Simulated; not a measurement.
The cluster Si6C3⁻. The state is a doublet with charge -1. Geometry B3LYP-D4/def2-SVP, that of the neutral singlet; atoms count from 1.

```xyz
9

Si    1.363    1.257   -1.432
Si   -1.271   -1.153   -1.595
Si    1.035   -1.249    1.648
Si    1.181    1.225    1.374
Si   -1.419   -1.137    1.213
Si   -1.142    1.315   -0.991
C     0.409   -0.454    0.081
C    -0.458    0.431    1.094
C     0.301   -0.234   -1.393
```

The structure comes from a short search, and lower isomers may exist.

Problem. Estimate the Mulliken populations from the PBE0/def2-SVP orbitals of the program.

Solution. 
| atom | charge (e) | spin (α − β) |
| --- | --- | --- |
| Si1 | -0.05 | 0.32 |
| Si2 | -0.05 | 0.32 |
| Si3 | 0.10 | 0.02 |
| Si4 | 0.07 | 0.19 |
| Si5 | 0.07 | 0.19 |
| Si6 | 0.14 | 0.03 |
| C7 | -0.48 | -0.06 |
| C8 | -0.46 | 0.02 |
| C9 | -0.34 | -0.02 |
Mulliken values and Mayer orders depend strongly on the basis.

Problem. Where does the spin sit?

Solution. Summed by element: Si 1.06, C -0.06, of 1 unpaired in all. Largest on single atoms: Si1 0.32, Si2 0.32, Si4 0.19.

Problem. And the Mayer bond orders between bonded heavy atoms (over 0.3)?

Solution. Si1–Si6 0.67 (2.54 Å); Si1–C9 0.96 (1.83 Å); Si2–Si6 0.67 (2.54 Å); Si2–C9 0.96 (1.83 Å); Si3–Si4 0.59 (2.49 Å); Si3–Si5 0.59 (2.49 Å); Si3–C7 0.86 (1.87 Å); Si4–C7 0.34 (2.26 Å); Si4–C8 0.90 (1.84 Å); Si5–C7 0.34 (2.26 Å); Si5–C8 0.90 (1.84 Å); Si6–C9 0.56 (2.16 Å); C7–C8 0.67 (1.60 Å); C7–C9 0.82 (1.49 Å). Values over 0.3 also appear between atoms too far apart for a bond (Si1–Si4 0.50 at 2.81 Å; Si2–Si5 0.50 at 2.81 Å; Si3–C8 0.40 at 2.31 Å; Si6–C8 0.34 at 2.37 Å); they arise where an orbital or an unpaired electron spreads over both atoms.
